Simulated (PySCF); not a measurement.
Match the calculated data to a structure.

All candidates are C2H11GeNSi.

* Valence photoelectron: vertical ionisation energy: 8.57 eV [ΔSCF PBE0/def2-SVPD]
* 1H NMR: chemical shifts (computed TMS as zero) by class: 5.22 (2 H), 3.40 (3 H), 2.98 (2 H), 1.04 (3 H), 0.44 (1 H) ppm [GIAO KT3/pcSseg-2]
* UV, first state: lowest singlet excitation: 5.49 eV (226 nm, f = 0.003) [TDDFT PBE0/def2-SVPD]
* Rotational structure: rotational constants A, B, C: 4.150, 1.057, 0.931 GHz [PBE0-D3(BJ)/def2-SVP]
* XPS: Si2p3/2 106.5, C1s 290.6, C1s 291.6, N1s 404.3, Si1s 1846.4 eV [ΔSCF SCAN, pcX-2 on the ionised atom, pcseg-1 elsewhere, spin-free X2C, 2p3/2 from a spin–orbit splitting computed afterwards within the 2p shell]
* 13C NMR: chemical shifts (computed TMS as zero) by class: 46.5 (1 C), 22.2 (1 C) ppm [GIAO KT3/pcSseg-2]
* UV, strongest line: among the 10 lowest singlet transitions: S9 at 7.43 eV (167 nm, f = 0.143) [TDDFT PBE0/def2-SVPD]
* NMR, other nuclei: isotropic shieldings of nuclei other than C and H, by class: 225 (1 N), 402 (1 Si), 1684 (1 Ge) ppm [GIAO KT3/pcSseg-2]

The electronic properties come from PySCF, for the isolated species, density fitting. Levels stand in brackets. One conformer (not necessarily the lowest) at the PBE0-D3(BJ)/def2-SVP geometry, without solvent, vibrations or thermal averaging. The calculation (core ionisation apart) is non-relativistic and has no spin–orbit coupling, an omission that weighs most on germanium. NMR values are class means; diastereotopic atoms form classes of their own.

Question: Which candidate is it?
A. `C[CH2][Ge@@H]([NH2])[SiH3]`
B. `CCN[SiH2][GeH3]`
C. `CC[SiH2][NH][GeH3]`
D. `C[SiH](C)[NH][GeH3]`

Answer: B. It is `CCN[SiH2][GeH3]`. Numbering: `[CH3:1][CH2:2][NH:3][SiH2:4][GeH3:5]`. 2 carbons fall into 2 classes; from least to most shielded: sp3 carbon bound to nitrogen [C2] (46.5 ppm), methyl carbon [C1] (22.2 ppm). Hydrogen classes from least to most shielded: 2 H on an SiH2 silicon, Si4 (5.22 ppm, a mean of values up to 0.5 ppm apart in this geometry), 3 H on a germanium bonded to Si and 3 H, Ge5 (3.40 ppm), 2 H on an sp3 carbon bound to nitrogen, C2 (2.98 ppm), 3 H on a methyl carbon, C1 (1.04 ppm), 1 H on a silicon-bound nitrogen, N3 (0.44 ppm). The other shieldings belong to: 225 ppm, silicon-bound nitrogen [N3]; 402 ppm, SiH2 silicon [Si4]; 1684 ppm, germanium bonded to Si and 3 H [Ge5]. The core levels belong to: Si2p3/2 106.5 eV, SiH2 silicon [Si4]; C1s 290.6 eV, methyl carbon [C1]; C1s 291.6 eV, sp3 carbon bound to nitrogen [C2]; N1s 404.3 eV, silicon-bound nitrogen [N3]; Si1s 1846.4 eV, SiH2 silicon [Si4]. No core level of Ge was computed. The first electron is taken from the HOMO, whose largest Löwdin shares are 0.51 on the silicon-bound nitrogen, 0.12 on the SiH2 silicon, 0.08 on the sp3 carbon bound to nitrogen and 0.07 on an Si–H hydrogen. The optimised geometry has point group C1 and is an asymmetric top. NMR values of atoms bound to Ge lack the spin–orbit term that these neighbours bring.

The others, at the same levels:
- `C[SiH](C)[NH][GeH3]` fails: it has 1 carbon class against 2; its computed 13C shifts are -0.1 (2 C) ppm, core binding energies are Si2p3/2 106.3, C1s 289.9 (×2), N1s 403.7, Si1s 1846.2 eV and 1H shifts are 5.07 (1 H), 4.64 (3 H), 0.18 (6 H), -0.48 (1 H) ppm.
- `C[CH2][Ge@@H]([NH2])[SiH3]` fails: its computed 13C shifts are 19.1 (1 C), 12.0 (1 C) ppm, core binding energies are Si2p3/2 106.3, C1s 290.0, C1s 290.6, N1s 404.1, Si1s 1846.0 eV and 1H shifts are 4.83 (1 H), 3.43 (3 H), 1.16 (3 H), 1.05 (1 H), 0.94 (1 H), -0.33 (2 H) ppm.
- `CC[SiH2][NH][GeH3]` fails: its computed 13C shifts are 9.6 (1 C), 9.2 (1 C) ppm, core binding energies are Si2p3/2 106.4, C1s 290.1, C1s 290.7, N1s 403.8, Si1s 1846.3 eV and 1H shifts are 4.77 (2 H), 4.62 (3 H), 1.09 (3 H), 1.04 (2 H), -0.56 (1 H) ppm.

Each candidate is one conformer, not necessarily the lowest. Dipoles, sizes and rotational constants follow the conformer. The torsions of the flexible species, by atom-mapped SMILES:
- `[CH3:1][CH2:2][NH:3][SiH2:4][GeH3:5]`: C1–C2–N3–Si4 82°, C2–N3–Si4–Ge5 49°
- `[CH3:1][SiH:2]([CH3:3])[NH:4][GeH3:5]`: C1–Si2–N4–Ge5 -146°
- `[CH3:1][CH2:2][Ge@@H:3]([NH2:4])[SiH3:5]`: C1–C2–Ge3–N4 -60°, H–N4–Ge3–C2 -58°, H–N4–Ge3–C2 67°
- `[CH3:1][CH2:2][SiH2:3][NH:4][GeH3:5]`: C1–C2–Si3–N4 180°, C2–Si3–N4–Ge5 -27°

Run times: 10 timed runs behind this (inputs of 16 atoms) took 35 s to 1.8 min of wall time each (median 78 s), on one thread of Arm Neoverse V1 or Arm Neoverse V2. Among them: TDDFT PBE0/def2-SVPD, 75 s; KT3/pcSseg-2 NMR shielding (4 runs), 80 s to 1.8 min each; PBE0-D3(BJ)/def2-SVP geometry optimisation, 1.8 min. The times give a sense of scale, and aren't a controlled comparison. The hosts were shared with other jobs.
